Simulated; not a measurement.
Reactions of C$_{2}$H$_{9}$NSSi (`CC(N)([SiH3])S`).

Computed with an electronic-structure code on PBE0-D4/def2-TZVP structures; ΔE is electronic, products minus reactants. CCSD(T)/CBS adds triple-zeta CCSD(T) − MP2 to the extrapolated MP2 energy (def2 sets, frozen cores). This one scheme is used for every species. Functionals use def2-TZVPP. For Ge outer-core shells are correlated without core-valence functions, which leaves a few kJ/mol of doubt a bond. Scalar relativity is left out up to krypton. One conformer a species, not always the lowest.

| reaction | ωB97X-V (kcal/mol) | CCSD(T)/CBS(def2) (kcal/mol) |
| --- | --- | --- |
| `CC(N)([SiH3])S` → `C[Si](C)(N)S` | -68.1 | -69.3 |
| `CC(N)([SiH3])S` + `[SiH3][GeH2][SH]` → `[SiH3][GeH2][SiH3]` + `CC(N)(S)S` | 14.4 | 14.1 |
| `CC(N)([SiH3])S` + `C=C1N[SiH2]1` → `C=C1[SiH2]N1C` + `NC([SiH3])S` | 6.4 | 7.7 |
| `CC(N)([SiH3])S` + `[SiH3]C1=CN1` → `[SiH3]C1=CN1[SiH3]` + `CC(N)S` | -6.2 | -6.6 |
| `CC(N)([SiH3])S` → `CC(N)S` + `[SiH2]` | 57.8 | 55.9 |
| `CC(N)([SiH3])S` + H₂S → `CC(N)(S)S` + SiH₄ | 8.9 | 9.2 |
| `CC(N)([SiH3])S` → `NC(S)C[SiH3]` | -0.1 | 0.4 |
| `CC(N)([SiH3])S` + H₂ → `NC([SiH3])S` + CH₄ | -13.4 | -12.5 |
| `CC(N)([SiH3])S` → `NCC([SiH3])S` | 0.2 | 0.7 |
| `CC(N)([SiH3])S` + `[OH][Al]([SH])[Cl]` → `[SiH3][O][Al]([SH])[Cl]` + `CC(N)S` | -26.4 | -26.1 |

Largest T1 diagnostic: 0.014, for `[SiH2]`.

Wall times of runs on species here (2 to 14 atoms): PBE0-D4/def2-TZVPP single point (20 runs), 0.05 to 4.9 s each; PBE0-D4/def2-TZVP vibrational analysis (15 runs), 0.15 s to 4.2 min each. They ran on 2 to 4 threads of various AMD EPYC, Arm Neoverse and Intel Xeon processors (where recorded). Some hosts were shared, so the times are rough. The program was a development build.
